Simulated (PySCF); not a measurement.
**How methods differ on the excitation energy of Cf⁺**

Cf⁺ [Rn] 5f10 7s1 (high-spin determinant) → Cf⁺ [Rn] 5f11 (high-spin determinant), as a difference of total energies. All numbers are calculated (PySCF 2.14, scalar relativity by spin-free X2C-1e, in cc-pVDZ-X2C). Correlated levels: valence: [Xe] 4f14 5d10 frozen; valence and next inner shell: [Kr] 4d10 4f14 frozen. The calculations carry no spin-orbit coupling.

```
                                method  excitation energy (cm⁻¹)
                                   UHF                     41895
                                   LDA                     14997
                                   PBE                     16148
                                  PBE0                     20695
                                r2SCAN                     19530
                         MP2 (valence)                     18488
                     SCS-MP2 (valence)                     19206
    MP2 (valence and next inner shell)                     17900
SCS-MP2 (valence and next inner shell)                     19569
```

A first-order spin-orbit estimate (lowest level to lowest level, LS coupling) adds 0.089 eV.

One determinant can mix LS terms or lose the atom's symmetry, so its energy needn't be that of a pure term.
